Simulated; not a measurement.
Program: an electronic-structure code. Geometries: PBE0-D4/def2-TZVP. ΔE: electronic, gas phase. CBS: MP2 limit from def2 TZ/QZ plus the TZ coupled-cluster correction, frozen cores. Functionals use def2-TZVPP. For Se outer-core shells are correlated without core-valence functions, which leaves a few kJ/mol of doubt a bond. Scalar relativity is left out up to krypton. Each species was taken in one conformer, which may not be the lowest.

Reaction (formal exchange of groups at the Si–Se bond): `FCO[SiH2][SeH]` + `C1=NC1` → `FCO[SiH3]` + `[SeH]C1=NC1`

```json
{"level": "ωB97X-V", "ΔE (kcal/mol)": "21.7"}
{"level": "CCSD(T)/def2-TZVPP", "ΔE (kcal/mol)": "21.0"}
```

Question: What does CCSD(T)/CBS give? (Estimate.)

Answer: the program gave: +22.9 kcal/mol. The listed levels differ from it by -1.2, -1.9 kcal/mol.

Largest T1 diagnostic among the species: 0.012.

In def2-TZVPP, CCSD(T) changes the Hartree–Fock value by −1.4 kcal/mol (the triples alone add −0.5 kcal/mol) and MP2 changes it by −1.8 kcal/mol. From PBE to PBE0 (25 % exact exchange), in def2-TZVPP and without D4, ΔE moves by +1.7 kcal/mol.

CCSD(T)/CBS has its own doubt, a few kJ/mol and more with outer-core shells, so smaller differences from it don't rank the levels.

Wall times of runs on species here (6 to 10 atoms): PBE0-D4/def2-TZVPP single point (4 runs), 1.1 to 3.3 s each on 2 to 4 threads; PBE0-D4/def2-TZVP vibrational analysis (3 runs), 30 s to 2 min each on 2 threads. They ran on Arm Neoverse V1 or Intel Xeon at 2.6 GHz. The hosts were shared, so the times are rough. The program was a development build.
